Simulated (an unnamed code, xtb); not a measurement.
C6H7BO: 4 structures ranked

4 gas-phase structures of C6H7BO, from a drawn sample of its isomers (lower ones may exist). Each was relaxed with GFN2-xTB; where two conformers were screened, the lower at r2SCAN-D4/def2-SVP is listed:

A. `BC(=C)c1ccoc1`, a singlet
B. `Bc1ccc(C=C)o1`, a singlet
C. `BC1=CC(=C)OC1=C`, a singlet
D. `OB1C=CC=CC=C1`, a singlet

Task: Estimate their order in r2SCAN-D4/def2-SVP energy at these geometries, lowest first.

Result: Calculated order at r2SCAN-D4/def2-SVP: D (0.0), B (50.7), C (64.7), A (65.8) kcal/mol.

Energies above the lowest of each column, in kcal/mol; the last columns are at PBE0-D3(BJ)/def2-SVP geometries and were run for some of them only (a dash: not run or not comparable):

```tsv
structure	GFN2-xTB	HF/STO-3G	r2SCAN-D4/def2-SVP	PBE0-D3(BJ)/def2-SVP	CCSD(T)/def2-SVP
D	0.0	0.0	0.0	0.0	0.0
B	6.5	30.9	50.7	50.3	51.4
C	20.3	49.9	64.7	–	–
A	16.7	42.8	65.8	–	–
```

Every level run on D puts it lowest or level with the lowest. Flexible structures stand in one conformer each, not always the lowest. Frequencies (GFN2-xTB) were run for B, D alone.

Over these structures GFN2-xTB departs from r2SCAN-D4/def2-SVP by 17.2 kcal/mol on average once a common shift is removed. The r2SCAN-D4/def2-SVP energy: about 2.2 s on a shared host (unnamed code).

Hardware used for the timed runs behind this: 4 threads of Arm Neoverse V1. The machines were shared, and the unnamed code was a development build.
